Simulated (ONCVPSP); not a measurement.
# Configuration tests for Dy (ONCV)

| Item | Value |
| --- | --- |
| Element | dysprosium (Dy) |
| Generator | ONCVPSP 4.0.1 |
| Type | optimised norm-conserving Vanderbilt (ONCV) |
| Functional | LDA (Perdew-Zunger) |
| Relativity | scalar-relativistic |
| Frozen core | [Kr] 4d10 4f9 |
| Valence charge | 11 |
| Reference configuration | 5s2 5p6 5d1 6s2 |
| Partial waves | 5s+6s: rc 2.25 bohr, ncon 4, nbas 8, qcut 6.6 1/bohr, 2 projectors; 5p: rc 2.30 bohr, ncon 4, nbas 8, qcut 4.7 1/bohr, 2 projectors, debl 1.8 Ha; 5d: rc 2.80 bohr, ncon 5, nbas 10, qcut 5.5 1/bohr, 2 projectors, debl 2.7 Ha |
| Local potential | polynomial inside 1.95 bohr (lpopt 5, dvloc0 2 Ha) |
| Core correction | polynomial model core, fcfact 0.55 |

Energies are relative to the spin-unpolarised reference configuration 5s2 5p6 5d1 6s2; without spin polarisation the order of configurations can differ from experiment. Not all tests gave a result: 1 of 4 tests not solved or not reliable.

| valence configuration | charge | ΔE all-electron (eV) | error AE − PS (meV) |
| --- | --- | --- | --- |
| 5s2 5p6 5d1 6s1 | +1 | 7.054 | -4.7 |
| 5s2 5p6 5d1 6s0 | +2 | 19.765 | -28 |
| 5s2 5p6 5d1.5 6s1.5 | 0 | 1.014 | -3.3 |

Levels in the configuration 5s2 5p6 5d1 6s1:

| level | all-electron (eV) | pseudo (eV) |
| --- | --- | --- |
| 5s | -59.510 | -59.569 |
| 5p | -35.153 | -35.191 |
| 5d | -8.528 | -8.540 |
| 6s | -9.813 | -9.820 |

Cost: the ONCVPSP run behind this took 7.6 s (wall time) on one thread (processor not recorded). The command was `oncvpsp.x < Dy.dat > Dy.out`.
